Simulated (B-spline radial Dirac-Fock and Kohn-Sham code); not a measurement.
Pa²⁴⁺: scattering cross sections and density moments

System: the Pa²⁴⁺ ion, 1s2 2s2 2p6 3s2 3p6 3d10 4s2 4p6 4d10 4f14 5s2 5p5.

Input file task.json (cfg lists n, l and occupation; rrms is the nuclear radius in fm):

```json
{"items": [{
  "Z": 91,
  "q": 24,
  "cfg": [[1, 0, 2], [2, 0, 2], [2, 1, 6], [3, 0, 2], [3, 1, 6], [3, 2, 10], [4, 0, 2], [4, 1, 6], [4, 2, 10], [4, 3, 14], [5, 0, 2], [5, 1, 5]],
  "A": 231,
  "rrms": 5.6995,
  "do": ["scatter"],
  "s": [0.0, 0.09, 0.11, 0.14, 0.16, 0.2, 0.25, 0.3, 0.37, 0.45, 0.55, 0.67, 0.82, 1.0, 1.22, 1.49, 1.81, 2.22, 2.71, 3.3, 4.03, 4.93, 6.02],
  "pz": [0, 0.1, 0.2, 0.3, 0.4, 0.5, 0.6, 0.8, 1.0, 1.2, 1.4, 1.6, 1.8, 2.0, 2.5, 3.0, 4.0, 5.0, 7.0, 10.0, 15.0, 20.0, 30.0, 40.0, 60.0, 100.0],
  "hv_scatter": [1000, 2000, 10000, 17479.3, 30000, 50000, 100000, 500000]
}]}
```

Command: `python xray_run.py task.json out`

Method: Dirac-Fock densities. Computed with a radial atomic solver.

```
Sum of ⟨r⟩                          : 19.14 bohr
Sum of ⟨r²⟩                         : 8.721 bohr²
Sum of ⟨1/r⟩                        : 749.20 per bohr
Langevin diamagnetic susceptibility : -6.91 × 10⁻⁶ cm³/mol
Lamb shielding (α²/3)Σ⟨1/r⟩         : 13300 ppm
```

Coherent scattering is the Thomson cross section weighted by f₀², without anomalous dispersion; incoherent scattering is Klein-Nishina weighted by S. The Lamb formula is the non-relativistic shielding expression. Electron correlation is left out. A dash stands where the photon energy is too low for the impulse approximation behind that column.

| hν (keV) | coherent (b) | incoherent (b) | incoherent per electron (b) |
| --- | --- | --- | --- |
| 1 | 2968 | – | – |
| 2 | 2914 | – | – |
| 10 | 1870 | 6.553 | 0.0978 |
| 17.4793 | 1122 | 11.69 | 0.175 |
| 30 | 576.6 | 17.46 | 0.261 |
| 50 | 282.6 | 22.49 | 0.336 |
| 100 | 93.43 | 25.64 | 0.383 |
| 500 | 5.225 | 18.64 | 0.278 |

Incoherent scattering overtakes coherent scattering between 100 and 500 keV.
